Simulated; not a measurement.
Species: W2+. Configuration: [Xe] 4f14 5d4 (the NIST ground configuration). All-electron calculation, scalar-relativistic Kohn-Sham, PBE, spin-unpolarised, spherical densities, finite nucleus; Fermi nuclear charge, rms radius 5.3658 fm. Program: a radial shooting solver on a logarithmic mesh with Libxc functionals.

Local quantities along the radius. ELF = 1/(1 + alpha^2) is the electron localisation function; alpha = (tau - tau_W)/tau_unif compares the Pauli kinetic energy density with that of the uniform gas; r v_xc is r times the local exchange-correlation potential (hartree bohr); s = |grad rho|/(2 (3 pi^2)^(1/3) rho^(4/3)) is the reduced gradient; 4 pi r^2 rho is in e/bohr. tau is taken from the large components.

| r (bohr) | ELF | alpha | r v_xc | s | 4 pi r^2 rho |
|---|---|---|---|---|---|
| 0.001624 | 0.999 | 0.02640 | -0.1676 | 0.7105 | 15.87 |
| 0.001876 | 0.999 | 0.02794 | -0.1815 | 0.6754 | 19.48 |
| 0.002166 | 0.999 | 0.02988 | -0.1971 | 0.6466 | 23.77 |
| 0.002522 | 0.999 | 0.03250 | -0.2158 | 0.6223 | 29.12 |
| 0.002913 | 0.999 | 0.03569 | -0.2354 | 0.6048 | 35.00 |
| 0.003364 | 0.998 | 0.03980 | -0.2569 | 0.5924 | 41.69 |
| 0.003885 | 0.998 | 0.04516 | -0.2802 | 0.5849 | 49.15 |
| 0.004486 | 0.997 | 0.05223 | -0.3050 | 0.5823 | 57.26 |
| 0.005181 | 0.996 | 0.06173 | -0.3312 | 0.5844 | 65.80 |
| 0.006032 | 0.994 | 0.07560 | -0.3599 | 0.5920 | 74.92 |
| 0.006966 | 0.991 | 0.09419 | -0.3874 | 0.6044 | 83.18 |
| 0.008045 | 0.986 | 0.1209 | -0.4146 | 0.6218 | 90.51 |
| 0.009291 | 0.975 | 0.1601 | -0.4406 | 0.6439 | 96.30 |
| 0.01073 | 0.954 | 0.2192 | -0.4645 | 0.6696 | 100.0 |
| 0.01239 | 0.913 | 0.3095 | -0.4854 | 0.6965 | 101.3 |
| 0.01443 | 0.827 | 0.4569 | -0.5036 | 0.7200 | 99.98 |
| 0.01666 | 0.694 | 0.6647 | -0.5172 | 0.7270 | 96.82 |
| 0.01924 | 0.530 | 0.9412 | -0.5279 | 0.7035 | 92.97 |
| 0.02222 | 0.397 | 1.233 | -0.5374 | 0.6347 | 90.15 |
| 0.02566 | 0.334 | 1.412 | -0.5520 | 0.5226 | 90.22 |
| 0.02988 | 0.353 | 1.353 | -0.5881 | 0.3933 | 95.03 |
| 0.0345 | 0.446 | 1.115 | -0.6496 | 0.3078 | 104.3 |
| 0.03985 | 0.577 | 0.8555 | -0.7255 | 0.2800 | 116.5 |
| 0.04602 | 0.687 | 0.6743 | -0.7982 | 0.3013 | 128.3 |
| 0.05315 | 0.740 | 0.5931 | -0.8558 | 0.3530 | 135.5 |
| 0.06138 | 0.725 | 0.6156 | -0.8917 | 0.4171 | 134.9 |
| 0.07145 | 0.625 | 0.7739 | -0.9041 | 0.4737 | 126.0 |
| 0.08252 | 0.470 | 1.063 | -0.8982 | 0.4785 | 114.1 |
| 0.0953 | 0.356 | 1.344 | -0.8958 | 0.4000 | 105.7 |
| 0.1101 | 0.367 | 1.315 | -0.9420 | 0.2765 | 106.0 |
| 0.1271 | 0.497 | 1.007 | -1.051 | 0.2118 | 114.3 |
| 0.1468 | 0.650 | 0.7341 | -1.161 | 0.2408 | 123.2 |
| 0.1709 | 0.724 | 0.6179 | -1.226 | 0.3363 | 122.3 |
| 0.1974 | 0.677 | 0.6913 | -1.220 | 0.4502 | 107.4 |
| 0.2279 | 0.486 | 1.028 | -1.154 | 0.5283 | 85.22 |
| 0.2632 | 0.290 | 1.567 | -1.074 | 0.4535 | 67.90 |
| 0.304 | 0.295 | 1.547 | -1.111 | 0.2426 | 63.72 |
| 0.3539 | 0.503 | 0.9932 | -1.283 | 0.1554 | 70.42 |
| 0.4087 | 0.673 | 0.6967 | -1.410 | 0.2208 | 76.04 |
| 0.472 | 0.714 | 0.6333 | -1.459 | 0.3341 | 72.24 |
| 0.5451 | 0.655 | 0.7265 | -1.420 | 0.4553 | 59.15 |
| 0.6296 | 0.516 | 0.9691 | -1.322 | 0.5558 | 43.11 |
| 0.7271 | 0.375 | 1.292 | -1.216 | 0.5862 | 30.22 |
| 0.8464 | 0.340 | 1.395 | -1.156 | 0.5278 | 22.07 |
| 0.9775 | 0.429 | 1.154 | -1.162 | 0.4823 | 17.83 |
| 1.129 | 0.551 | 0.9024 | -1.170 | 0.5180 | 14.63 |
| 1.304 | 0.601 | 0.8143 | -1.140 | 0.6220 | 11.34 |
| 1.506 | 0.553 | 0.8988 | -1.068 | 0.7689 | 8.044 |
| 1.739 | 0.426 | 1.160 | -0.9690 | 0.9447 | 5.233 |
| 2.024 | 0.269 | 1.649 | -0.8560 | 1.158 | 3.086 |
| 2.338 | 0.157 | 2.320 | -0.7529 | 1.402 | 1.776 |
| 2.7 | 0.088 | 3.215 | -0.6540 | 1.744 | 0.9722 |
| 3.118 | 0.047 | 4.513 | -0.5625 | 2.282 | 0.4949 |
| 3.601 | 0.022 | 6.739 | -0.4934 | 3.187 | 0.2260 |
| 4.159 | 0.008 | 11.20 | -0.4363 | 4.788 | 0.08862 |
| 4.842 | 0.002 | 22.32 | -0.3499 | 8.019 | 0.02657 |
| 5.592 | 0.000 | 51.09 | -0.2460 | 14.25 | 0.006595 |
| 6.458 | 0.000 | 142.0 | -0.1510 | 27.80 | 0.001229 |

On this mesh the ELF has minima near r = 0.026, 0.095, 0.26, 0.85 bohr, which separate the shells, and maxima near 0.053 (0.74), 0.17 (0.72), 0.47 (0.71), 1.3 (0.60).

Timing: the calculation behind this needed 0.13 s of wall time on one thread (processor not recorded).
